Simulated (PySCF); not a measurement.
Isomers of [C4H14PSi]+ (charge +1), one GFN2-xTB conformer each. Single-point energies are computed at PBE0/pcSseg-1 (PySCF, gas phase, no added dispersion term), electronic only.

| SMILES | GFN2-xTB relative energy (kcal/mol) |
| --- | --- |
| CC(C)C[SiH2][PH3+] | 0.0 |
| CC(C)(C)[SiH2][PH3+] | 2.3 |

Conformers: `[CH3:1][CH:2]([CH3:3])[CH2:4][SiH2:5][PH3+:6]` (charge +1) with C1–C2–C4–Si5 173°, C2–C4–Si5–P6 -32°.

Problem. What does PBE0/pcSseg-1 give for the same structures?

Solution. 
| SMILES | PBE0/pcSseg-1 E (Eh) | PBE0/pcSseg-1 (kcal/mol) | GFN2-xTB (kcal/mol) | point group |
| --- | --- | --- | --- | --- |
| CC(C)C[SiH2][PH3+] | -790.93707 | 0.0 | 0.0 | C1 |
| CC(C)(C)[SiH2][PH3+] | -790.93539 | 1.1 | 2.3 | Cs |

Both levels put the same isomer lowest. Neighbours under 5.0 kcal/mol apart (CC(C)C[SiH2][PH3+] and CC(C)(C)[SiH2][PH3+]) can change places with a better method, another conformer or zero-point energy.

Problem. Which frontier levels and rotational constants go with these structures?

Solution. 
| SMILES | HOMO (eV, PBE0/pcSseg-1) | LUMO (eV) | A, B, C (MHz) |
| --- | --- | --- | --- |
| CC(C)C[SiH2][PH3+] | -12.98 | -5.38 | 2934, 1262, 1090 |
| CC(C)(C)[SiH2][PH3+] | -12.53 | -5.34 | 3313, 1296, 1198 |

Problem. As an exercise, what shares would exp(−E/RT) give at 2000 K from these electronic energies alone (no entropy, no degeneracies)?

Solution. RT = 3.974 kcal/mol: CC(C)C[SiH2][PH3+] 56.6 %, CC(C)(C)[SiH2][PH3+] 43.4 %.

Cost: of two timed runs behind this (PBE0/pcSseg-1 NMR shielding; inputs of 20 atoms), the shorter needed 36 s of wall time and the longer 62 s, on one thread of Arm Neoverse N1 or Arm Neoverse V1. The hosts were shared, so the times are rough.
